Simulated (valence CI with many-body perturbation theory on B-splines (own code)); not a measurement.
## Th41+: calculated level list

Level of theory: relativistic CI+MBPT: three valence electrons over a frozen Dirac-Fock core [Kr] 4d10, radial functions for each j: 7 s, 7 p, 7 d, 7 f, 4 g, 2 h, with the one-electron correlation potential Σ1, the two-electron term Σ2, the three-electron term Σ3, Breit, model QED; selected CI, second order for the rest, scaled by the run's own slope (own B-spline code, finite nucleus).

The last digits are not significant, and no measured levels were compared; by estimate large intervals hold to a few tenths of a per cent, small ones and those within an open d or f shell to about a per cent. Excitations out of the core, of the other parity, are not computed and may begin above about 234 eV (a cautious bound); beyond it only levels of the ground parity were kept, without lifetimes.

Levels 46 to 62 of 62, with energies above the lowest level, (4f5/2^3) J=9/2. "Leading %" is the weight of the configuration and term that name the level; weights of strongly mixed levels are sums over their largest components and can fall short. In the jj column 3d3/2^4 stands for four electrons in 3d with j = 3/2.

```tsv
No.	Configuration	Term	J	E (Ry)	Leading %	g	Leading jj
46	4f²5p	⁴I°	11/2	32.782	52	0.996	4f5/2 4f7/2 5p1/2 (100 %)
47	4f²5p	⁴H°	9/2	32.802	34	1.047	4f5/2 4f7/2 5p1/2 (100 %)
48	4f²5p	⁴G°	7/2	32.919	34	1.037	4f5/2 4f7/2 5p1/2 (100 %)
49	4f²5p	⁴D°	1/2	32.960	44	0.667	4f5/2^2 5p1/2 (94 %)
50	4f²5p	⁴F°	5/2	32.966	38	1.129	4f5/2 4f7/2 5p1/2 (100 %)
51	4f²5p	²H°	9/2	32.967	36	1.029	4f5/2 4f7/2 5p1/2 (99 %)
52	4f²5p	²F°	7/2	33.028	35	1.089	4f5/2 4f7/2 5p1/2 (100 %)
53	4f²5p	²I°	13/2	33.291	37	1.050	4f5/2 4f7/2 5p1/2 (84 %)
54	4f²5p	²H°	11/2	33.324	38	1.118	4f5/2 4f7/2 5p1/2 (80 %)
55	4f²5p	²D°	3/2	33.358	28	1.229	4f5/2 4f7/2 5p1/2 (94 %)
56	4f²5p	²F°	5/2	33.400	30	1.069	4f5/2 4f7/2 5p1/2 (94 %)
57	4f²5p	⁴P°	1/2	33.546	47	1.743	4f5/2 4f7/2 5p1/2 (100 %)
58	4f²5p	⁴D°	3/2	33.640	49	1.264	4f5/2 4f7/2 5p1/2 (100 %)
59	4f²5p	²F°	7/2	33.941	33	1.188	4f7/2^2 5p1/2 (100 %)
60	4f²5p	²H°	11/2	33.975	41	1.093	4f7/2^2 5p1/2 (80 %)
61	4f²5p	²G°	9/2	33.982	35	1.081	4f7/2^2 5p1/2 (100 %)
62	4f²5p	²I°	13/2	34.017	36	1.048	4f7/2^2 5p1/2 (84 %)
```

Where two levels of one J and parity lie close, their mixing, g and order are uncertain.

The calculation behind this took 54 s on one thread of Intel Xeon at 2.3 GHz. The host was shared with other jobs, which can slow a run.
